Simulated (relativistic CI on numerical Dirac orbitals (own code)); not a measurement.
# Ra LI: sensitivity of the levels to the model

Base calculation: Dirac-Coulomb-Breit CI, KLI orbitals optimised for each configuration, model QED (radiative potential, 1s self-energy scaled to tabulated hydrogen-like ionisation energies), unscaled Slater integrals.

CI space (outside the closed core [Ar] 3d10): 4s2 4p6 4d2, 4s2 4p6 4d 4f, 4s2 4p5 4d3, 4s2 4p5 4d2 4f, 4s 4p6 4d3, 4s 4p6 4d2 4f, 4s2 4p6 4d 5s, 4s2 4p6 4f 5s, 4s2 4p6 4d 5p, 4s2 4p6 4d 5d, 4p6 4d3 4f, 4s2 4p5 4d2 5s, 4s2 4p6 4d 5f, 4s 4p6 4d 4f 5s, 4s2 4p6 4d 5g, 4s2 4p6 5s 5p, 4s2 4p5 4d2 5d, 4s 4p6 4d2 5s, 4s2 4p6 4d 6s, 4s2 4p6 4d 6d, 4s2 4p6 4f2, 4s2 4p5 4f3, 4s 4p6 4f3, 4p6 4d4, 4p5 4d5, 4p5 4d4 4f, 4s2 4p6 4f 5p, 4s2 4p5 4f2 5p, 4s 4p6 4f2 5p, 4s2 4p6 5s2, 4s2 4p5 4f 5s2, 4s 4p6 4f 5s2, 4s2 4p6 5p2, 4s2 4p5 4f 5p2, 4s 4p6 4f 5p2, 4p6 4d3 5s, 4p5 4d4 5s, 4p5 4d3 4f 5s, 4s 4p6 4d 5s2, 4s 4p5 4d 4f 5s2, 4p6 4d 4f 5s2. Double excitations out of closed p, d and f shells are left out; levels of such configurations are missing from the list, as are those of other unlisted configurations, and high levels can miss mixing partners. These lack a partner that the ground configuration has and come out too high: 4s2 4p5 4d2 5s, 4s2 4p5 4d2 5d, 4s 4p6 4d2 5s.

The lowest level and the first level of each name with at least 55 % of one term (blank where a level has no safe partner in the second run):

| Level | Base (cm⁻¹) | Shift (cm⁻¹) |
| --- | --- | --- |
| 4s2 4p6 4d2 3F_2 | 0 | 0 |
| 4s2 4p6 4d2 3P_0 | 94263 | +11 |
| 4s2 4p6 4d2 3F_3 | 368094 | +15 |
| 4s2 4p6 4d2 3P_1 | 425102 | +21 |
| 4s2 4p6 4d2 1G_4 | 425855 | +15 |
| 4s2 4p6 4d2 3F_4 | 769875 | +29 |
| 4s2 4p6 4d2 1S_0 | 905634 | +42 |
| 4s2 4p6 4d 4f 3H°_4 | 2399615 | -1690 |
| 4s2 4p5 4d3 3P°_1 | 2483704 | -423 |
| 4s2 4p5 4d3 3I°_7 | 2490437 | -417 |

At this charge energies of transitions that change n are usually good to better than 1 %, and those within a shell (Δn = 0) to a few per cent.

Task: One thing was changed in a second run, which moved the levels as shown. Which?
A. non-relativistic limit
B. one mean potential for all configurations
C. QED terms removed
D. configuration mixing switched off
E. Breit term removed
F. P86 correlation estimate

Result: B. One mean potential for all configurations. One potential for all configurations removes the relaxation of the orbitals, which moves whole configurations and changes the integrals a little.

LS names give the leading component of a level, which can be under half, so a name can repeat, a term be missing and a line seem to break the LS rules.

Cost: of two timed runs behind this, the shorter needed 17 s of wall time and the longer 19 s, on one thread of Intel Xeon Platinum 8259CL (Skylake/Cascade Lake). The hosts were shared, so the times are rough.
